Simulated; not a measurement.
Results of a calculation; reference values are marked as such.
Species: Zn V. Configuration: [Ne] 3s1 3p6 3d8 4p1 (not the ground configuration). Code: a radial shooting solver on a logarithmic mesh with Libxc functionals. Model: scalar-relativistic Kohn-Sham, Wu-Cohen GGA, spin-polarised, spherical densities, finite nucleus; open shells are filled with parallel spins first; Fermi nuclear charge, rms radius 3.9283 fm.

Unscreened Slater integrals over Kohn-Sham orbitals (hartree). They are taken over the spin-up orbitals. Empty in this configuration: 4s.

\begin{tabular}{lr}
integral & value \\ \hline
F0(4p,4p) & 0.45204 \\
F2(4p,4p) & 0.24195 \\
F0(4p,3d) & 0.57638 \\
F2(4p,3d) & 0.14128 \\
G1(4p,3d) & 0.051683 \\
G3(4p,3d) & 0.047795 \\
F0(4p,3p) & 0.58084 \\
F2(4p,3p) & 0.13230 \\
G0(4p,3p) & 0.034998 \\
G2(4p,3p) & 0.041139 \\
F0(4p,3s) & 0.58240 \\
G1(4p,3s) & 0.039527 \\
F0(4p,4s) & 0.47559 \\
G1(4p,4s) & 0.32278 \\
F0(3d,3d) & 1.2466 \\
F2(3d,3d) & 0.59465 \\
F4(3d,3d) & 0.37362 \\
F0(3d,3p) & 1.2755 \\
F2(3d,3p) & 0.61354 \\
G1(3d,3p) & 0.74850 \\
G3(3d,3p) & 0.46180 \\
F0(3d,3s) & 1.2931 \\
G2(3d,3s) & 0.57248 \\
F0(3d,4s) & 0.63273 \\
G2(3d,4s) & 0.065699 \\
F0(3p,3p) & 1.3167 \\
F2(3p,3p) & 0.66101 \\
F0(3p,3s) & 1.3343 \\
G1(3p,3s) & 0.88412 \\
F0(3p,4s) & 0.63827 \\
G1(3p,4s) & 0.049557 \\
F0(3s,3s) & 1.3538 \\
F0(3s,4s) & 0.64036 \\
G0(3s,4s) & 0.036395 \\
F0(4s,4s) & 0.50446 \\
\end{tabular}

Derived for the open shells (J is the average intra-shell exchange parameter used in DFT+U). 3d: Racah B = F2/49 - 5 F4/441 = 0.007900 hartree, C = 35 F4/441 = 0.02965 hartree, C/B = 3.75, F4/F2 = 0.628, J = (F2 + F4)/14 = 0.06916 hartree. 4p: J = F2/5 = 0.04839 hartree.

Cost: the calculation behind this took 0.18 s on one thread (processor not recorded).
